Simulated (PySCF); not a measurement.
Intended: C2H4Cl, charge -1, singlet, at a GFN2-xTB geometry (in this run its highest filled SCF level lies above zero, so its values depend strongly on the basis, on diffuse functions most of all), CAMB3LYP/def2-SVP in PySCF.

PySCF was given this input:
```python
from pyscf import gto, scf, dft

mol = gto.M(
    atom='''
C    -0.04236295    0.94301768    0.11643630
C     1.46068694    0.70302549   -0.00366344
Cl   -0.80766603   -0.77835367    0.01458756
H    -0.36931829    1.35703846   -0.87902207
H     1.94738318    1.68689299   -0.01568052
H     1.83394692    0.15833098    0.87083844
H     1.80836665    0.15349103   -0.90076143
''',
    basis='def2-svp',
    charge=0,
    verbose=3,
)

mf = dft.RKS(mol)
mf.xc = 'camb3lyp'
mf.kernel()
```

The log (banner, timings and long lists left out):

```
Traceback (most recent call last):
  File "input.py", line 3, in <module>
  File "site-packages/pyscf/gto/mole.py", line 119, in M
  File "site-packages/pyscf/gto/mole.py", line 2604, in build
  File "site-packages/pyscf/gto/mole.py", line 2392, in nelec
RuntimeError: Electron number 33 and spin 0 are not consistent
Note mol.spin = 2S = Nalpha - Nbeta, not 2S+1
```

Q: Find the mistake and give the fix.

A: The charge was typed as 0. The run stops with an error: `RuntimeError: Electron number 33 and spin 0 are not consistent`. Mend: charge=-1.
```diff
     basis='def2-svp',
-    charge=0,
+    charge=-1,
 )
```
The mended run converges to -538.51149 Eh.
